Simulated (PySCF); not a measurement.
PySCF input file for hexamethyldisiloxane (C6H18OSi2), SMILES C[Si](C)(C)O[Si](C)(C)C, C-PCM-PBE0/def2-SVP. Geometry: B3LYP-D3(BJ)/def2-SVP. The values are those of a single conformer.

```python
import numpy as np
from pyscf import gto, scf, dft
from pyscf.solvent import pcm

mol = gto.M(
    atom='''
    C    -0.52841093   -2.66338731   -1.51079385
    Si   -0.00153154   -1.58022232   -0.07273414
    C     1.73347753   -2.03117285    0.49731323
    C    -1.21312867   -1.74085164    1.36044913
    O     0.00000001    0.00000000   -0.61379529
    Si    0.00153154    1.58022231   -0.07273414
    C     0.52841100    2.66338731   -1.51079383
    C    -1.73347755    2.03117285    0.49731317
    C     1.21312861    1.74085165    1.36044917
    H    -0.53728973   -3.72874510   -1.22702671
    H    -1.53981372   -2.39323570   -1.85513791
    H     0.16073870   -2.54308557   -2.36231022
    H     1.78624858   -3.08095895    0.83066948
    H     2.05126521   -1.39301297    1.33776866
    H     2.46007689   -1.89805029   -0.32077037
    H    -1.26639155   -2.77969069    1.72619377
    H    -0.91142166   -1.10342281    2.20807941
    H    -2.22743298   -1.43714218    1.05418198
    H     1.53981379    2.39323570   -1.85513785
    H     0.53728977    3.72874509   -1.22702669
    H    -0.16073861    2.54308556   -2.36231023
    H    -1.78624862    3.08095895    0.83066940
    H    -2.46007688    1.89805028   -0.32077048
    H    -2.05126527    1.39301297    1.33776857
    H     1.26639148    2.77969069    1.72619382
    H     2.22743293    1.43714219    1.05418207
    H     0.91142157    1.10342281    2.20807945
    ''',
    basis='def2-SVP',
    charge=0,
    spin=0,
    max_memory=1600,
    verbose=3,
)
mf = dft.RKS(mol, xc='pbe0').density_fit(auxbasis='def2-universal-jkfit')
mf.grids.level = 3
mf.conv_tol = 1e-9
mf.max_cycle = 100
mf.kernel()
res = {}
for name, eps in {'water': 78.355, 'N,N-dimethylformamide': 37.219, 'tetrahydrofuran': 7.4257}.items():
    s = mf.PCM()
    s.with_solvent.method, s.with_solvent.eps, s.with_solvent.lebedev_order = 'C-PCM', eps, 17
    s.kernel(mf.make_rdm1())
    res[name] = (s.e_tot, eps, s.dip_moment(), s.mo_energy, s.converged)
    print(f'{name}: electrostatic solvation free energy {(s.e_tot - mf.e_tot) * 627.509474:.3f} kcal/mol')
```

Log of the run:

```
converged SCF energy = -892.818082741482

WARN: PCM is an experimental feature. It is still in testing.
Features and APIs may be changed in the future.

converged SCF energy = -892.822077070308
Dipole moment(X, Y, Z, Debye): -0.00000, -0.00000,  0.98376
water: electrostatic solvation free energy -2.506 kcal/mol

WARN: PCM is an experimental feature. It is still in testing.
Features and APIs may be changed in the future.

converged SCF energy = -892.822015132173
Dipole moment(X, Y, Z, Debye): -0.00000, -0.00000,  0.97618
N,N-dimethylformamide: electrostatic solvation free energy -2.468 kcal/mol

WARN: PCM is an experimental feature. It is still in testing.
Features and APIs may be changed in the future.

converged SCF energy = -892.821547369636
Dipole moment(X, Y, Z, Debye): -0.00000, -0.00000,  0.92112
tetrahydrofuran: electrostatic solvation free energy -2.174 kcal/mol
```

The run converged.

Cost: about 8 core-minutes (a rough figure).
